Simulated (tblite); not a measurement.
C4H16N2OSi2.
Numbering: `[CH3:1][NH:2][Si@H:3]([NH2:4])[O:5][SiH2:6][CH:7]([CH3:8])[CH3:9]` (hydrogens: H10, H11, H12 on C1; H13 on N2; H14 on Si3; H15, H16 on N4; H17, H18 on Si6; H19 on C7; H20, H21, H22 on C8; H23, H24, H25 on C9)

Computed with GFN2-xTB (tblite), gas phase: L-BFGS steps from a force-field or distance-geometry start until the largest atomic force falls under 0.01 eV/Å.

Step 12: E = -822.5965 eV
```
atom  x, y, z in Å  |  force x, y, z in eV/Å
C1      2.1763    1.2843   -1.0572    0.028  -0.037  -0.046
N2      2.4807   -0.0137   -0.4957    0.021   0.019  -0.002
Si3     2.0340   -0.5582    1.0751   -0.006   0.024   0.033
N4      2.9664   -2.0014    1.2437    0.017  -0.006   0.068
O5      0.4378   -0.8788    1.1412    0.023  -0.022  -0.011
Si6    -1.0954   -0.5238    1.4913   -0.062   0.143  -0.210
C7     -1.7893    0.4880    0.0247   -0.029   0.053  -0.082
C8     -3.2055    0.9706    0.3202    0.011  -0.008   0.031
C9     -1.7600   -0.2682   -1.3060    0.024  -0.015   0.032
H10     2.4583    1.3033   -2.1076    0.003  -0.059  -0.154
H11     2.7096    2.1053   -0.5653   -0.036  -0.008   0.112
H12     1.1071    1.4771   -0.9982   -0.003  -0.066   0.149
H13     3.4091   -0.3145   -0.7575   -0.033   0.069  -0.040
H14     2.2719    0.3696    2.1808    0.115  -0.105   0.006
H15     2.8910   -2.6515    0.4737    0.046  -0.009   0.143
H16     2.8954   -2.5001    2.1191   -0.025   0.063  -0.180
H17    -1.7877   -1.8035    1.6483    0.053  -0.018   0.015
H18    -1.1171    0.2816    2.7201   -0.043  -0.044  -0.032
H19    -1.1526    1.3743   -0.0992   -0.032   0.018   0.024
H20    -3.8680    0.1163    0.4349   -0.066   0.013  -0.015
H21    -3.5926    1.6057   -0.4774    0.034  -0.048   0.005
H22    -3.2205    1.5360    1.2475   -0.061   0.047   0.030
H23    -2.3845   -1.1589   -1.2579   -0.012   0.030   0.012
H24    -0.7467   -0.5791   -1.5507    0.018   0.005   0.038
H25    -2.1287    0.3635   -2.1179    0.013  -0.039   0.072
```

Step 13: E = -822.6029 eV
```
atom  x, y, z in Å  |  force x, y, z in eV/Å
C1      2.1753    1.2861   -1.0584    0.021  -0.053  -0.028
N2      2.4846   -0.0115   -0.4965    0.002  -0.002   0.033
Si3     2.0383   -0.5626    1.0732   -0.014   0.050   0.037
N4      2.9749   -2.0056    1.2444   -0.044   0.063   0.033
O5      0.4379   -0.8741    1.1338    0.043   0.004   0.010
Si6    -1.0956   -0.5160    1.4873    0.030   0.042  -0.170
C7     -1.7905    0.4900    0.0248   -0.054   0.072  -0.092
C8     -3.2055    0.9713    0.3201   -0.067   0.013   0.035
C9     -1.7591   -0.2678   -1.3029    0.014  -0.025  -0.019
H10     2.4542    1.3012   -2.1121   -0.021  -0.024  -0.065
H11     2.7073    2.1082   -0.5628   -0.053  -0.045   0.048
H12     1.1039    1.4744   -0.9918    0.057  -0.068   0.121
H13     3.4099   -0.3162   -0.7646   -0.029   0.082  -0.038
H14     2.2743    0.3624    2.1867    0.108  -0.145  -0.048
H15     2.9002   -2.6605    0.4784    0.041   0.004   0.133
H16     2.8928   -2.4993    2.1205   -0.014   0.033  -0.137
H17    -1.7775   -1.7988    1.6463    0.021  -0.052   0.013
H18    -1.1302    0.2802    2.7189   -0.019  -0.009  -0.004
H19    -1.1556    1.3753   -0.0980   -0.001   0.071   0.002
H20    -3.8707    0.1193    0.4334   -0.057  -0.016  -0.004
H21    -3.5963    1.6056   -0.4755    0.048  -0.030  -0.033
H22    -3.2264    1.5389    1.2459   -0.033   0.038   0.046
H23    -2.3836   -1.1578   -1.2567   -0.025   0.007   0.029
H24    -0.7468   -0.5795   -1.5480    0.044   0.001   0.045
H25    -2.1266    0.3608   -2.1167    0.003  -0.011   0.053
```

Q: Estimate the geometry and energy of step 14. (The exact step hangs on the optimiser's Hessian estimate; all steps are aligned on step 13, rigid shifts and turns removed.)

A: E = -822.6083 eV, largest force 0.188 eV/Å
```
atom  x, y, z in Å  |  force x, y, z in eV/Å
C1      2.1749    1.2867   -1.0600    0.005  -0.052  -0.001
N2      2.4881   -0.0095   -0.4966   -0.012  -0.016   0.041
Si3     2.0415   -0.5654    1.0721   -0.015   0.057   0.010
N4      2.9807   -2.0076    1.2453   -0.067   0.114  -0.006
O5      0.4387   -0.8695    1.1279    0.041   0.025   0.021
Si6    -1.0957   -0.5086    1.4809    0.087  -0.061  -0.072
C7     -1.7926    0.4931    0.0231   -0.056   0.072  -0.060
C8     -3.2068    0.9722    0.3207   -0.112   0.028   0.024
C9     -1.7581   -0.2680   -1.3005    0.000  -0.020  -0.050
H10     2.4502    1.2991   -2.1171   -0.044   0.003   0.030
H11     2.7042    2.1099   -0.5600   -0.055  -0.072  -0.017
H12     1.1023    1.4707   -0.9840    0.086  -0.063   0.081
H13     3.4101   -0.3159   -0.7717   -0.008   0.073  -0.030
H14     2.2782    0.3535    2.1911    0.106  -0.144  -0.059
H15     2.9092   -2.6683    0.4850    0.034   0.006   0.079
H16     2.8906   -2.4988    2.1198   -0.011   0.000  -0.042
H17    -1.7682   -1.7962    1.6448    0.010  -0.048   0.001
H18    -1.1414    0.2789    2.7178   -0.001   0.004  -0.012
H19    -1.1582    1.3777   -0.0972    0.010   0.109  -0.026
H20    -3.8740    0.1214    0.4321   -0.041  -0.029   0.008
H21    -3.5985    1.6050   -0.4747    0.040  -0.005  -0.060
H22    -3.2318    1.5419    1.2455   -0.013   0.020   0.042
H23    -2.3834   -1.1568   -1.2551   -0.030  -0.013   0.040
H24    -0.7460   -0.5798   -1.5446    0.054  -0.002   0.048
H25    -2.1249    0.3584   -2.1147   -0.008   0.015   0.009
```

The energy changes by -0.0054 eV. The first-order estimate −F·Δx gives -0.0075 eV and the mean of the old and new forces, exact on a quadratic surface, -0.0054 eV. The step makes an angle of 61° with the force vector and moves no atom by more than 0.014 Å.

What follows is the cost of the whole relaxation. Time: 3.0 s. Hardware: one thread of an Arm Neoverse V1, shared host.
